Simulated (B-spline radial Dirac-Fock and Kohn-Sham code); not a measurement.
**The Th atom: differential elastic cross section for electrons at 3 keV**

These are calculated numbers from a radial B-spline solver; the model is relativistic (Dirac) partial waves in the static field of the Dirac-Fock atom with Furness-McCarthy exchange, without polarisation or absorption potentials.

```tsv
θ (°)	dσ/dΩ (Å²/sr)	Sherman function
0	192	0.000
1	164	0.000
2	108	0.000
3	62.5	0.000
5	20.9	0.000
7	8.47	0.001
10	2.98	0.002
15	0.908	0.003
20	0.395	-0.003
25	0.213	-0.016
30	0.129	-0.026
40	0.0602	0.004
50	0.0348	0.082
60	0.0207	0.096
70	0.0127	-0.054
80	0.0103	-0.233
90	0.0121	-0.152
100	0.0142	0.023
110	0.0125	0.183
120	0.00647	0.383
130	0.00184	0.316
140	0.00748	-0.320
150	0.0285	-0.168
160	0.0605	-0.087
170	0.0898	-0.038
180	0.102	0.000
```

Problem. What integrated cross sections go with this distribution?

Solution. The total elastic cross section is 2.69 Å², the first transport cross section 0.257 Å² and the second, weighted with (3/2) sin²θ, 0.273 Å². The mean deflection is ⟨1 − cos θ⟩ = 0.0957, and 3.9 % of the collisions scatter beyond 90°.

On this grid of angles the cross section has minima near 80°, 130°.

Phase shifts modulo π (rad) for κ = −1 to −5: 0.367, 1.445, -0.310, 1.291, 0.100.
